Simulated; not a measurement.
Question: The mean radii <r> (bohr) of the occupied orbitals of an atom or ion are listed with their occupations. Method: scalar-relativistic Kohn-Sham, PBEsol, spin-unpolarised, spherical densities, finite nucleus; Fermi nuclear charge, rms radius of each element as measured or else 0.836 A^(1/3) + 0.57 fm; computed with a radial shooting solver on a logarithmic mesh with Libxc functionals.

| orbital | occ. | <r> |
|---|---|---|
| 1s | 2 | 0.01481 |
| 2s | 2 | 0.06224 |
| 2p | 6 | 0.05720 |
| 3s | 2 | 0.1605 |
| 3p | 6 | 0.1635 |
| 3d | 10 | 0.1484 |
| 4s | 2 | 0.3503 |
| 4p | 6 | 0.3752 |
| 4d | 10 | 0.3914 |
| 4f | 14 | 0.3971 |
| 5s | 2 | 0.7496 |
| 5p | 6 | 0.8468 |
| 5d | 10 | 1.030 |
| 6s | 2 | 1.707 |
| 6p | 4 | 2.070 |

Name the element and its charge.

Answer: Z = 87, francium, charge +3: Fr3+ in [Hg] 6p4. The 1s radius gives Z: for a bare nucleus <r> = (2 gamma + 1)/(2Z) with gamma = sqrt(1 - (Z/c)^2), 0.01463 bohr for Z = 87, and screening makes it slightly larger (0.01481 here). The occupations add up to 84, and the charge is Z minus that.

Cost: the calculation behind this needed 0.2 s of wall time on one thread of Arm Neoverse N1. The host was shared with other jobs.
